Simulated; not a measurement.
Ionisation ladder of zirconium, from Zr22+ to Zr39+. Each ion is in the ground configuration listed by NIST, and IE = E(next ion) - E(this ion), with E = 0 for the bare nucleus. All-electron calculation, non-relativistic Kohn-Sham, LDA (Slater exchange, Perdew-Wang correlation), spin-unpolarised, spherical densities, point nucleus; relativity is left out, which matters for an element this heavy. Program: a radial shooting solver on a logarithmic mesh with Libxc functionals.

| species | configuration | E (hartree) | IE, Delta-SCF (eV) | -e(HOMO) (eV) | HOMO | IE, NIST (eV) | kind | error (eV) |
|---|---|---|---|---|---|---|---|---|
| Zr22+ | [Ar] | -3244.91876 | 1091.3 | 1063.3 | 3p | 1092 | semi-emp. | -0.7 |
| Zr23+ | [Ne] 3s2 3p5 | -3204.81448 | 1147.7 | 1119.4 | 3p | 1145 | semi-emp. | +3.0 |
| Zr24+ | [Ne] 3s2 3p4 | -3162.63765 | 1204.8 | 1176.1 | 3p | 1205 | semi-emp. | -0.6 |
| Zr25+ | [Ne] 3s2 3p3 | -3118.36288 | 1262.5 | 1233.5 | 3p | 1277 | semi-emp. | -14.5 |
| Zr26+ | [Ne] 3s2 3p2 | -3071.96732 | 1320.7 | 1291.5 | 3p | 1344 | semi-emp. | -23.3 |
| Zr27+ | [Ne] 3s2 3p1 | -3023.43199 | 1379.3 | 1350.0 | 3p | 1392 | semi-emp. | -12.7 |
| Zr28+ | [Ne] 3s2 | -2972.74458 | 1497.2 | 1469.5 | 3s | 1525 | semi-emp. | -27.9 |
| Zr29+ | [Ne] 3s1 | -2917.72267 | 1550.7 | 1524.7 | 3s | 1582.4 | semi-emp. | -31.7 |
| Zr30+ | [Ne] | -2860.73479 | 3781.4 | 3699.5 | 2p | 3788 | semi-emp. | -6.6 |
| Zr31+ | [He] 2s2 2p5 | -2721.77148 | 3946.7 | 3863.7 | 2p | 3950 | semi-emp. | -3.3 |
| Zr32+ | [He] 2s2 2p4 | -2576.73393 | 4114.1 | 4030.0 | 2p | 4127 | semi-emp. | -12.9 |
| Zr33+ | [He] 2s2 2p3 | -2425.54433 | 4283.3 | 4198.4 | 2p | 4300 | semi-emp. | -16.7 |
| Zr34+ | [He] 2s2 2p2 | -2268.13488 | 4454.0 | 4368.5 | 2p | 4553 | semi-emp. | -99.0 |
| Zr35+ | [He] 2s2 2p1 | -2104.45387 | 4625.2 | 4539.6 | 2p | 4744 | semi-emp. | -118.8 |
| Zr36+ | [He] 2s2 | -1934.47920 | 4866.5 | 4795.7 | 2s | 4991 | semi-emp. | -124.5 |
| Zr37+ | [He] 2s1 | -1755.63957 | 5000.5 | 4936.3 | 2s | 5146.9 | theory | -146.5 |
| Zr38+ | [He] | -1571.87562 | 21109 | 20810 | 1s | 21516.5 | theory | -407.9 |
| Zr39+ | 1s1 | -796.15099 | 21664 | 21402 | 1s | 22236.7 | theory | -572.3 |

Reference values: NIST Atomic Spectra Database (exp. = measured, semi-emp. = semi-empirical, theory = theoretical value adopted there). Errors are taken from the NIST values before rounding. The ionisation energy per charge of the ion left behind rises most, in proportion, at Zr38+ ([He]), from 131.59 to 541.24 eV. Against the entries that are not theoretical the mean signed error is -1.0 % and the largest -2.5 %. Relativity is left out here, which matters for elements this heavy. Spin polarisation and multiplet splitting are left out, so open shells lie too high by an amount that depends on their filling.

Beside tabulated values, note that spin-unpolarised runs miss the spin-polarisation part of the exchange energy of open shells.

Cost: 18 timed runs behind this took 0.02 to 0.05 s of wall time each (median 0.04 s), on one thread (processor not recorded).
